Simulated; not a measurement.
The numbers below are computed, except where a source is named.
Species: Cn. Configuration: [Rn] 5f13 6d10 7s2 7p1 (a chosen configuration; the ground configuration is not known). Level of theory: non-relativistic Kohn-Sham, PBE, spin-unpolarised, spherical densities, point nucleus; relativity is left out, which matters for an element this heavy (a radial shooting solver on a logarithmic mesh with Libxc functionals).

Normalised radial functions P(r) = r R(r), r in bohr:

```
   r/bohr * 5f, o 6p, + 6d (the largest magnitude, 1.37, reaches the edge; | marks zero, & curves that meet)
 0.002306                             &
 0.003201                             &
  0.00448                             &o
 0.006219                             &o
 0.008633                             & o
  0.01198                             & o
  0.01664                             *+ o
  0.02309                             *+  o
  0.03206                             |*+ o
   0.0445                             |*o+
  0.06178                           o |   *+
  0.08576                       o     |   +  *
    0.119                         o   +            *
   0.1653                        +    |   o           *
   0.2313                       +     |       o  *
    0.321                         *  o|+
   0.4457        *        o           |        +
   0.6186  *                      o   |    +
   0.8588         *           +       |              o
    1.192           +        *        |                    o
    1.655             +             * |            o
    2.297                    +        *    o
    3.189                         +   *o
    4.427                            +&
    6.146                             &
    8.532                             &
    11.84                             &
```

5f: eigenvalue -108.40 eV, 1 radial node at r = 0.297 bohr, <r> = 0.672 bohr, 90 % of the charge inside 1.00 bohr. 6p: eigenvalue -59.591 eV, 4 radial nodes at r = 0.0529, 0.143, 0.312, 0.662 bohr, <r> = 1.24 bohr, 90 % of the charge inside 1.76 bohr. 6d: eigenvalue -17.588 eV, 3 radial nodes at r = 0.123, 0.307, 0.708 bohr, <r> = 1.58 bohr, 90 % of the charge inside 2.34 bohr.

Time and hardware: the calculation behind this took 0.15 s on one thread (processor not recorded).
